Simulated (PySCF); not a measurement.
**A survey of ¹⁷O NMR shifts**

Theory: geometry from GFN2-xTB, σ from GIAO-PBE0/pcSseg-1, in PySCF 2.14 (one averaged value for each set of equivalent atoms, one conformer, no solvent, relativity neglected).

Shieldings were converted by a linear fit to measured shifts: ¹⁷O: δ = 266.70 − 0.911σ (rms 10.7 ppm, 155 shifts, 12.2 ppm with the 3 outliers that the fit left out vs liquid water, solution or neat liquid). Occasional misses reach two or three times the rms, and more in compound classes unlike the fitted ones.

Question: Give the ¹⁷O shifts of `CCO[C@H](C)OCF`, `C=C1[Si@@H](O)[C@@H]([SiH3])C[S@]1=O`.

Answer: 
```tsv
compound	environment	δ (ppm)
[CH3:1][CH2:2][O:3][C@H:4]([CH3:5])[O:6][CH2:7][F:8]	O6: ether oxygen	87.6
[CH3:1][CH2:2][O:3][C@H:4]([CH3:5])[O:6][CH2:7][F:8]	O3: ether oxygen	60.3
[CH2:1]=[C:2]1[Si@@H:3]([OH:4])[C@@H:5]([SiH3:6])[CH2:7][S@:8]1=[O:9]	O9: S=O oxygen	38.6
[CH2:1]=[C:2]1[Si@@H:3]([OH:4])[C@@H:5]([SiH3:6])[CH2:7][S@:8]1=[O:9]	O4: oxygen bonded to Si, H	-13.6
```

Question: Order these by ¹⁷O shift, lowest first.
A. [SiH3]O[SiH2]CCl
B. C[C@@H](F)[C@H](F)OC(F)F
C. C[C@@]1(C(=O)Cl)C[C@H]1F

Answer: A (-27.0 ppm, oxygen bonded to 2 Si), B (104.6 ppm, ether oxygen), C (467.1 ppm, carbonyl oxygen).

Cost: 5 timed runs behind this (PBE0/pcSseg-1 NMR shielding; inputs of 12 to 19 atoms) took 24 to 84 s of wall time each (median 26 s), on one thread of various Arm Neoverse and Intel Xeon processors. The hosts were shared with other jobs, which can slow a run.
